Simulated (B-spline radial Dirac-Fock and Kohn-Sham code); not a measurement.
## Magnetic form factor of the 4d shell of Rn⁴⁴⁺

System: Rn⁴⁴⁺, configuration [Kr] 4d6.

The computed values come from an atomic code on a B-spline grid: Dirac-Fock densities. ⟨j_K⟩ is the integral of the 4d radial density with the spherical Bessel function j_K(4πsr), s = sin θ/λ.

```
s (Å⁻¹)    ⟨j0⟩    ⟨j2⟩    ⟨j4⟩
      0  1.0000  0.0000  0.0000
   0.07  0.9951  0.0020  0.0000
   0.09  0.9919  0.0032  0.0000
    0.1  0.9901  0.0040  0.0000
   0.12  0.9857  0.0057  0.0000
   0.14  0.9806  0.0077  0.0000
   0.17  0.9715  0.0113  0.0000
    0.2  0.9607  0.0156  0.0001
   0.24  0.9439  0.0222  0.0002
   0.28  0.9243  0.0298  0.0003
   0.33  0.8962  0.0407  0.0006
   0.39  0.8577  0.0553  0.0012
   0.47  0.7994  0.0769  0.0024
   0.55  0.7347  0.1001  0.0043
   0.65  0.6476  0.1297  0.0080
   0.77  0.5392  0.1637  0.0144
   0.91  0.4147  0.1976  0.0249
   1.07  0.2850  0.2244  0.0406
   1.27  0.1536  0.2363  0.0639
    1.5  0.0530  0.2214  0.0914
```

Radial moments of the shell: ⟨r²⟩ = 0.1356, ⟨r⁴⟩ = 0.02687, ⟨r⁶⟩ = 0.007007 in powers of bohr.
